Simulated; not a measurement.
Results at the PBE0-D4/def2-TZVP geometry: HOMO energy (ωB97M-V/def2-TZVPP) -9.85 eV; HOMO–LUMO gap (PBE/def2-TZVPP) 4.77 eV; HOMO energy (PBE/def2-TZVPP) -6.58 eV.

**Question.** Which molecule gave them?
A. `CC1=CB(F)C1`
B. `[SiH3]O[CH2][AlH][Cl]`
C. `C#COCCS`
D. `B/C=C(\F)C=C`

**Answer.** A. The others give `[SiH3]O[CH2][AlH][Cl]`: -9.83, 4.21, -6.27; `C#COCCS`: -9.26, 4.94, -5.76; `B/C=C(\F)C=C`: -9.56, 3.21, -6.57.

Wall times of runs on species here: PBE0-D4/def2-TZVP relaxation (4 runs), 21 to 42 s each. They ran on 4 threads of Arm Neoverse V1 or Arm Neoverse V2. Shared hosts; development build.
